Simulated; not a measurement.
`BO[Si](C)(O)O` + `C[SiH](O)O[SiH3]` → `C[SiH](O)O[Si](C)(O)O` + `BO[SiH3]`  (redistribution)

Isolated molecules relaxed with PBE0-D4/def2-TZVP; ΔE leaves out vibrations. CBS: MP2 limit from def2 TZ/QZ plus the TZ coupled-cluster correction, frozen cores. Functionals use def2-TZVPP. One conformer a species, not always the lowest.

`BO[Si](C)(O)O`:

Z-matrix (Å, degrees):
```
Si
O 1 1.651
O 1 1.639 2 103.0
C 1 1.844 2 112.9 3 -122.8
O 1 1.634 2 108.2 3 119.1
B 2 1.345 1 133.8 3 87.4
H 3 0.958 1 117.6 2 171.0
H 4 1.092 1 110.8 2 60.2
H 4 1.093 1 110.6 2 -179.8
H 4 1.092 1 110.8 2 -60.3
H 5 0.959 1 117.6 2 -48.7
H 6 1.200 2 118.2 1 -177.0
H 6 1.205 2 120.4 1 3.5
```

`C[SiH](O)O[SiH3]`:

```xyz
13

C     1.716    0.868   -0.040
Si    0.742   -0.680   -0.307
O     0.390   -0.733   -1.912
O    -0.624   -0.679    0.595
Si   -2.035    0.095    0.876
H     2.643    0.844   -0.618
H     1.972    0.990    1.015
H     1.143    1.744   -0.357
H     1.478   -1.905    0.098
H    -0.013   -1.531   -2.256
H    -1.853    1.569    0.787
H    -2.501   -0.259    2.239
H    -3.057   -0.323   -0.118
```

`C[SiH](O)O[Si](C)(O)O`:

Z-matrix (Å, degrees):
```
C
Si 1 1.856
H 1 1.093 2 111.2
H 1 1.094 2 111.1 3 120.6
H 1 1.093 2 110.2 3 -120.3
O 2 1.641 1 112.3 3 -60.4
O 2 1.636 1 108.9 3 178.2
H 2 1.482 1 112.1 3 56.8
H 6 0.958 2 118.0 1 -53.2
Si 7 1.633 2 145.5 1 -64.2
O 10 1.637 7 111.9 2 52.9
C 10 1.845 7 110.2 2 -66.2
O 10 1.641 7 106.9 2 169.8
H 11 0.958 10 116.8 7 81.9
H 12 1.092 10 110.9 7 -55.7
H 12 1.093 10 110.7 7 64.0
H 12 1.092 10 110.7 7 -176.1
H 13 0.958 10 116.6 7 28.6
```

`BO[SiH3]`:

```xyz
8

B     0.233   -0.334    1.509
O     0.355    0.477    0.441
Si   -0.138    0.328   -1.135
H    -0.326   -1.395    1.399
H     0.695    0.035    2.552
H    -0.834   -0.969   -1.333
H     1.065    0.404   -1.998
H    -1.051    1.455   -1.436
```

| level | ΔE (kJ/mol) |
| --- | --- |
| PBE-D4 | -0.8 |
| HF/def2-TZVPP | 0.9 |
| SCS-MP2/def2-TZVPP | -0.3 |
| SCS-MP2/def2-QZVPP | -0.1 |

**Question.** What does CCSD(T)/CBS give? (Estimate.)

**Answer.** The calculation gave: -0.7 kJ/mol. The listed levels differ from it by -0.1, 1.6, 0.4, 0.6 kJ/mol.

Largest T1 diagnostic among the species: 0.013.

CCSD(T)/CBS has its own doubt, a few kJ/mol and more with outer-core shells, so smaller differences from it don't rank the levels.

Wall times of runs on species here (8 to 18 atoms): PBE-D4/def2-TZVPP single point (4 runs), 0.95 to 3.3 s each on 2 to 4 threads, plus one NVIDIA H100 GPU for 3 of the runs; MP2/def2-QZVPP single point (4 runs), 4.2 to 5.5 s each on 2 to 4 threads, plus one NVIDIA H100 GPU for 3 of the runs; CCSD(T)/def2-TZVPP single point (4 runs), 6.5 to 21 s each on 2 to 4 threads, plus one NVIDIA H100 GPU for 3 of the runs; PBE0-D4/def2-TZVP relaxation (4 runs), 10 to 52 s each on 2 to 4 threads, plus one NVIDIA H100 GPU for 3 of the runs. They ran on AMD EPYC 7R13 or Arm Neoverse V2 (where recorded). Some hosts and some GPUs were shared, so the times are rough. The program was a development build.
